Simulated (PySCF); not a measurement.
PySCF job for B(H)3(CO) (CH3BO), SMILES B.[C-]#[O+] (of its parts, which are bonded in the computed structure), neutral, multiplicity 1, TDDFT-B3LYP/def2-SVPD. Geometry optimised at PBE-D3(BJ)/def2-TZVP. The isomer is the one that the SMILES or the coordinates give; other isomers of the formula were not compared.

```python
import numpy as np
from pyscf import gto, scf, dft, tdscf

mol = gto.M(
    atom='''
    B     0.00000000   -0.00000000   -1.32958149
    H    -1.01630734   -0.58676532   -1.64862199
    H     0.00000000    1.17353064   -1.64862198
    H     1.01630734   -0.58676532   -1.64862199
    O     0.00000000   -0.00000000    1.31816174
    C    -0.00000000    0.00000000    0.17474658
    ''',
    basis='def2-SVPD',
    charge=0,
    spin=0,
    symmetry=True,
    max_memory=1600,
    verbose=4,
)
mf = dft.RKS(mol, xc='b3lyp').density_fit(auxbasis='def2-universal-jkfit')
mf.grids.level = 3
mf.conv_tol = 1e-9
mf.max_cycle = 100
mf.kernel()
mf.grids = dft.Grids(mol).set(level=1).build(with_non0tab=True)  # coarser grid for the response kernel
td = tdscf.TDDFT(mf)
td.singlet = True
td.nstates = 10
td.conv_tol = 1e-4
td.positive_eig_threshold = 1e-6
td.kernel(x0=td.get_init_guess(mf, 15))
td.analyze()
tt = tdscf.TDA(mf)
tt.singlet = False
tt.nstates = 4
tt.conv_tol = 1e-4
tt.positive_eig_threshold = 1e-6
tt.kernel(x0=tt.get_init_guess(mf, 9))
tt.analyze(verbose=3)
```

Log of the run:

```
PySCF version 2.14.0

[INPUT] verbose = 4
[INPUT] num. atoms = 6
[INPUT] num. electrons = 22
[INPUT] charge = 0
[INPUT] spin (= nelec alpha-beta = 2S) = 0
[INPUT] symmetry True subgroup None
[INPUT] Mole.unit = angstrom
[INPUT] Symbol           X                Y                Z      unit          X                Y                Z       unit  Magmom
[INPUT]  1 B      0.000000000000   0.000000000000  -1.329581490000 AA    0.000000000000   0.000000000000  -2.512544876391 Bohr   0.0
[INPUT]  2 H     -1.016307340000  -0.586765320000  -1.648621990000 AA   -1.920542530985  -1.108825754193  -3.115444044035 Bohr   0.0
[INPUT]  3 H      0.000000000000   1.173530640000  -1.648621980000 AA    0.000000000000   2.217651508386  -3.115444025138 Bohr   0.0
[INPUT]  4 H      1.016307340000  -0.586765320000  -1.648621990000 AA    1.920542530985  -1.108825754193  -3.115444044035 Bohr   0.0
[INPUT]  5 O      0.000000000000   0.000000000000   1.318161740000 AA    0.000000000000   0.000000000000   2.490964676480 Bohr   0.0
[INPUT]  6 C      0.000000000000   0.000000000000   0.174746580000 AA    0.000000000000   0.000000000000   0.330223177404 Bohr   0.0

nuclear repulsion = 56.4436016988702
point group symmetry = C3v, use subgroup Cs
symmetry origin: [ 0.00000000e+00  0.00000000e+00 -8.58966322e-10]
symmetry axis x: [-2.21737468e-09  1.00000000e+00 -4.04516744e-10]
symmetry axis y: [0.00000000e+00 4.04516744e-10 1.00000000e+00]
symmetry axis z: [ 1.00000000e+00  2.21737468e-09 -8.96965186e-19]
num. orbitals of irrep A' = 58
num. orbitals of irrep A" = 29
number of shells = 37
number of NR pGTOs = 123
number of NR cGTOs = 87
basis = def2-SVPD
ecp = {}


[settings echo left out]
init E= -140.060695708038
HOMO (A') = -0.390352640170939  LUMO (A") = -0.0893290584439841  gap/eV = 8.19127
cycle= 1 E= -139.786986226019  delta_E= 0.274  |g|= 0.615  |ddm|= 3.03
HOMO (A') = -0.307459961497952  LUMO (A") = -0.0876215786778778  gap/eV = 5.98211
cycle= 2 E= -139.538275246897  delta_E= 0.249  |g|= 1.32  |ddm|= 1.47
HOMO (A") = -0.320192546853844  LUMO (A") = -0.0729757419941749  gap/eV = 6.72711
cycle= 3 E= -139.862635791146  delta_E= -0.324  |g|= 0.188  |ddm|= 0.922
HOMO (A") = -0.346357773989492  LUMO (A") = -0.0649309465948639  gap/eV = 7.65801
cycle= 4 E= -139.872844629614  delta_E= -0.0102  |g|= 0.0456  |ddm|= 0.246
HOMO (A") = -0.347275130827879  LUMO (A") = -0.0729098638062808  gap/eV = 7.46586
cycle= 5 E= -139.873355643372  delta_E= -0.000511  |g|= 0.0111  |ddm|= 0.0554
HOMO (A") = -0.34579269610376  LUMO (A") = -0.0702305099122366  gap/eV = 7.49843
cycle= 6 E= -139.873393561169  delta_E= -3.79e-05  |g|= 0.00152  |ddm|= 0.0203
HOMO (A") = -0.345679608830722  LUMO (A") = -0.0703489657642687  gap/eV = 7.49213
cycle= 7 E= -139.873394281208  delta_E= -7.2e-07  |g|= 6.82e-05  |ddm|= 0.00232
HOMO (A") = -0.345697250719706  LUMO (A") = -0.0703577912858312  gap/eV = 7.49237
cycle= 8 E= -139.873394282666  delta_E= -1.46e-09  |g|= 2.43e-05  |ddm|= 0.000178
HOMO (A") = -0.345694823728663  LUMO (A") = -0.0703597128434702  gap/eV = 7.49225
cycle= 9 E= -139.873394282892  delta_E= -2.25e-10  |g|= 2.7e-06  |ddm|= 4.06e-05
HOMO (A") = -0.34569468143499  LUMO (A") = -0.0703603210537374  gap/eV = 7.49223
Extra cycle  E= -139.87339428289  delta_E= 1.99e-12  |g|= 4.37e-06  |ddm|= 6.03e-06
converged SCF energy = -139.87339428289
tot grids = 22960
Overwritten attributes  positive_eig_threshold  of <class 'pyscf.tdscf.rks.TDDFT'>


******** <class 'pyscf.tdscf.rks.TDDFT'> for <class 'pyscf.df.df_jk.DFSymAdaptedRKS'> ********
nstates = 10 singlet
deg_eia_thresh = 1.000e-03
wfnsym = None
conv_tol = 0.0001
eigh lindep = 1e-12
eigh level_shift = 0
eigh max_cycle = 100


Excitation energies (eV)
[6.0514438  6.32248105 6.32249148 8.06740342 8.20362704 8.20366804
 8.58584005 8.585966   9.81369331 9.93105962]

** Singlet excitation energies and oscillator strengths **
Excited State   1:   A"      6.05144 eV    204.88 nm  f=0.0000
      10 -> 12       -0.49963
      11 -> 13        0.49961
Excited State   2:   A"      6.32248 eV    196.10 nm  f=0.0132
       9 -> 12       -0.11229
      10 -> 12        0.49229
      11 -> 13        0.49231
Excited State   3:   A'      6.32249 eV    196.10 nm  f=0.0132
       9 -> 13       -0.11228
      10 -> 13       -0.49230
      11 -> 12        0.49230
Excited State   4:   A'      8.06740 eV    153.69 nm  f=0.6052
      10 -> 13        0.49077
      11 -> 12        0.49077
Excited State   5:   A"      8.20363 eV    151.13 nm  f=0.0393
       9 -> 12        0.68605
Excited State   6:   A'      8.20367 eV    151.13 nm  f=0.0393
       9 -> 13        0.68606
Excited State   7:   A'      8.58584 eV    144.41 nm  f=0.0616
      10 -> 14        0.70560
Excited State   8:   A"      8.58597 eV    144.40 nm  f=0.0616
      11 -> 14        0.70560
Excited State   9:   A"      9.81369 eV    126.34 nm  f=0.0000
       7 -> 13       -0.49835
       8 -> 12        0.49837
Excited State  10:   A"      9.93106 eV    124.84 nm  f=0.0303
      11 -> 15       -0.70000

** Transition electric dipole moments (AU) **
state          X           Y           Z        Dip. S.      Osc.
  1         0.0000     -0.0000     -0.0000      0.0000      0.0000
  2        -0.2923     -0.0000     -0.0000      0.0855      0.0132
  3        -0.0000     -0.2923      0.0000      0.0855      0.0132
  4         0.0000      0.0000     -1.7498      3.0618      0.6052
  5        -0.4424     -0.0000     -0.0000      0.1957      0.0393
  6        -0.0000     -0.4423     -0.0001      0.1957      0.0393
  7        -0.0000      0.5412      0.0000      0.2929      0.0616
  8         0.5412     -0.0000     -0.0000      0.2929      0.0616
  9         0.0000     -0.0000      0.0000      0.0000      0.0000
 10        -0.3530      0.0000     -0.0000      0.1246      0.0303

** Transition velocity dipole moments (imaginary part, AU) **
state          X           Y           Z        Dip. S.      Osc.
  1         0.0000      0.0000      0.0000      0.0000      0.0000
  2        -0.0651      0.0000     -0.0000      0.0042      0.0121
  3         0.0000     -0.0650     -0.0000      0.0042      0.0121
  4        -0.0000      0.0000     -0.5130      0.2631      0.5917
  5        -0.1396     -0.0000      0.0000      0.0195      0.0431
  6        -0.0000     -0.1396     -0.0000      0.0195      0.0431
  7        -0.0000      0.1762      0.0000      0.0311      0.0656
  8         0.1762     -0.0000      0.0000      0.0311      0.0656
  9         0.0000     -0.0000      0.0000      0.0000      0.0000
 10        -0.1276      0.0000      0.0000      0.0163      0.0298

** Transition magnetic dipole moments (imaginary part, AU) **
state          X           Y           Z
  1        -0.0000     -0.0000      0.3521
  2         0.0000      0.0356      0.0000
  3        -0.0356     -0.0000      0.0000
  4        -0.0000     -0.0000     -0.0000
  5        -0.0000     -0.5386      0.0000
  6         0.5385     -0.0000      0.0000
  7        -0.8873      0.0000      0.0000
  8        -0.0000      0.8872     -0.0000
  9        -0.0000      0.0000      0.0774
 10         0.0000      0.0885      0.0000
Overwritten attributes  positive_eig_threshold  of <class 'pyscf.tdscf.rks.TDA'>


******** <class 'pyscf.tdscf.rks.TDA'> for <class 'pyscf.df.df_jk.DFSymAdaptedRKS'> ********
nstates = 4 triplet
deg_eia_thresh = 1.000e-03
wfnsym = None
conv_tol = 0.0001
eigh lindep = 1e-12
eigh level_shift = 0
eigh max_cycle = 100


Excitation energies (eV)
[5.44366264 5.69301726 5.69301789 6.04322054]

** Triplet excitation energies and oscillator strengths **
Excited State   1:   A'      5.44366 eV    227.76 nm  f=0.0000
Excited State   2:   A"      5.69302 eV    217.78 nm  f=0.0000
Excited State   3:   A'      5.69302 eV    217.78 nm  f=0.0000
Excited State   4:   A"      6.04322 eV    205.16 nm  f=0.0000
```

The run converged.

Cost: about 40 core-seconds (a rough figure).
